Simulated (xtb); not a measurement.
C₂H₅S (SMILES [CH2]CS), doublet, at a GFN2-xTB geometry; xtb 6.7.1 with GFN1-xTB.

Here is a job for xtb.
```
$ xtb mol.xyz --gfn 1 --uhf 1 --acc 1000 --json

# file mol.xyz
8

C      1.61539525     0.63943463    -0.03512315
C      0.21878868     0.89346518     0.00021965
S     -0.81137019    -0.79030408     0.02102048
H     -1.99136572    -0.17871072    -0.04841009
H     -0.12927624     1.36835515     0.91318129
H     -0.17336809     1.36397293    -0.89715921
H      2.16151512     0.45934979     0.87196639
H      2.10931445     0.43449933    -0.96648507
```

Problem. Predict the main parts of the log of this xtb run.

Solution. 
```
   ID    Z sym.   atoms
    1    6 C      1, 2
    2   16 S      3
    3    1 H      4-8

           -------------------------------------------------
          |                Calculation Setup                |
           -------------------------------------------------

           -------------------------------------------------
          |                 G F N 1 - x T B                 |
           -------------------------------------------------

          ...................................................
          :                      SETUP                      :
          :.................................................:
          :  # basis functions                  28          :
          :  # atomic orbitals                  27          :
          :  # shells                           17          :
          :  # electrons                        19          :
          :  # halogen bonds                     0          :
          :  max. iterations                   250          :
          :  Hamiltonian                  GFN1-xTB          :
          :  restarted?                      false          :
          :  GBSA solvation                  false          :
          :  PC potential                    false          :
          :  electronic temp.          300.0000000     K    :
          :  accuracy                 1000.0000000          :
          :  -> integral cutoff          0.2000000E+02      :
          :  -> integral neglect         0.1000000E-04      :
          :  -> SCF convergence          0.1000000E-02 Eh   :
          :  -> wf. convergence          0.2000000E-01 e    :
          :  Broyden damping             0.4000000          :
          :  net charge                          0          :
          :  unpaired electrons                  1          :
          ...................................................

 iter      E             dE          RMSdq      gap      omega  full diag
   1    -10.6244128 -0.106244E+02  0.686E+00    4.36       0.0  T
   2    -10.6337872 -0.937441E-02  0.420E+00    4.33       1.0  T
   3    -10.6340582 -0.270929E-03  0.385E-01    4.21       1.0  T
   4    -10.6345278 -0.469640E-03  0.130E-01    4.30       1.0  T
   5    -10.6345693 -0.414712E-04  0.175E-02    4.28       2.0  T

   *** convergence criteria satisfied after 5 iterations ***

         :::::::::::::::::::::::::::::::::::::::::::::::::::::
         ::                     SUMMARY                     ::
[...]
         :: total energy             -10.526507074514 Eh    ::
[...]
        19                         -0.0120195              -0.3271
        20                         -0.0079871              -0.2173
        21                          0.0722599               1.9663
       ...                                ...                  ...
        27                          0.4638808              12.6228
      -------------------------------------------------------------
                  HL-Gap            0.1573128 Eh            4.2807 eV
             Fermi-level           -0.3255599 Eh           -8.8589 eV

  Mulliken/CM5 charges         n(s)   n(p)   n(d)
     1C    -0.08991 -0.19604   1.059  3.031  0.000
     2C     0.02407 -0.07297   1.040  2.936  0.000
     3S    -0.18651 -0.27149   1.934  4.257 -0.005
     4H     0.12128  0.18971   0.879  0.000  0.000
     5H     0.02926  0.08561   0.971  0.000  0.000
     6H     0.02999  0.08641   0.970  0.000  0.000
     7H     0.03603  0.08948   0.964  0.000  0.000
     8H     0.03580  0.08928   0.964  0.000  0.000

Wiberg/Mayer (AO) data.
largest (>0.10) Wiberg bond orders for each atom

 ---------------------------------------------------------------------------
     #   Z sym  total        # sym  WBO       # sym  WBO       # sym  WBO
 ---------------------------------------------------------------------------
     1   6 C    3.425 --     2 C    1.254     7 H    0.986     8 H    0.986
                             3 S    0.169
     2   6 C    3.986 --     1 C    1.254     5 H    0.977     6 H    0.975
                             3 S    0.780
     3  16 S    1.965 --     4 H    0.987     2 C    0.780     1 C    0.169
     4   1 H    0.994 --     3 S    0.987
     5   1 H    1.020 --     2 C    0.977
     6   1 H    1.018 --     2 C    0.975
     7   1 H    1.004 --     1 C    0.986
     8   1 H    1.005 --     1 C    0.986
 ---------------------------------------------------------------------------

Topologies differ in total number of bonds
Writing topology from bond orders to xtbtopo.mol

 dipole moment from electron density (au)
     X       Y       Z
  -0.2850   0.5047  -0.0263  total (Debye):    1.475

           -------------------------------------------------
          | TOTAL ENERGY              -10.526507074514 Eh   |
          | GRADIENT NORM               0.026559195324 Eh/α |
          | HOMO-LUMO GAP               4.280697940050 eV   |
           -------------------------------------------------

normal termination of xtb
```
